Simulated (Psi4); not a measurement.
C₃H₇O (SMILES CC(C)=[OH+]), charge +1, singlet, at a GFN2-xTB geometry. Base run: CAM-B3LYP/6-31G (Psi4).

Geometry (Å):
```xyz
11

O     -0.1220    -0.1194     1.3280
C     -0.0080    -0.0110     0.0688
C      0.0737     1.2836    -0.6023
C      0.0485    -1.2534    -0.6959
H     -0.3228     2.1043    -0.0049
H      0.3327    -2.0966    -0.0682
H     -0.4023     1.2625    -1.5820
H      1.1305     1.5022    -0.7978
H      0.6926    -1.1685    -1.5694
H     -0.9559    -1.4669    -1.0800
H     -0.1846     0.7031     1.8543
```
Charge +1, spin multiplicity 1.
All else is at Psi4's defaults (density fitting, Cartesian functions).
Base energy -193.31316 Eh.

The base run was repeated with changes; each row names its change, and settings that it needs were set with it.

| change | ΔE vs base (mEh) | SCF cycles | grid points | basis functions | outcome |
|---|---|---|---|---|---|
| base | 0.000 | 8 | 234808 | 50 | converged |
| guess = gwh | 0.000 | 9 | 234808 | 50 | converged |
| dft_radial_scheme = mura | 0.000 | 8 | 237891 | 50 | converged |
| guess = huckel | 0.000 | 9 | 234808 | 50 | converged |
| dft_nuclear_scheme = stratmann | 0.001 | 8 | 216587 | 50 | converged |
| diis_max_vecs = 15 | 0.000 | 8 | 234808 | 50 | converged |
| dft_spherical_points = 590 | 0.001 | 8 | 458240 | 50 | converged |
| dft_radial_points = 35 | -0.005 | 8 | 111698 | 50 | converged |
| df_basis_scf = def2-universal-jkfit | -0.020 | 8 | 234808 | 50 | converged |
| dft_basis_tolerance = 1e-8 | 0.000 | 8 | 232470 | 50 | converged |
| scf_type = dfdirj+cosx | - | - | - | - | input refused |
| dft_radial_points = 150 | 0.000 | 8 | 465646 | 50 | converged |
| basis_guess = sto-3g | 0.000 | 7 | 234808 | 50 | converged |

- scf_type = dfdirj+cosx: ended with `psi4.driver.p4util.exceptions.ValidationError: SCF: SCF_TYPE (DFDIRJ+COSX) not supported for range-separated functionals, plese use SCF_TYPE = 'DF' to automatically select the correct JK build.`
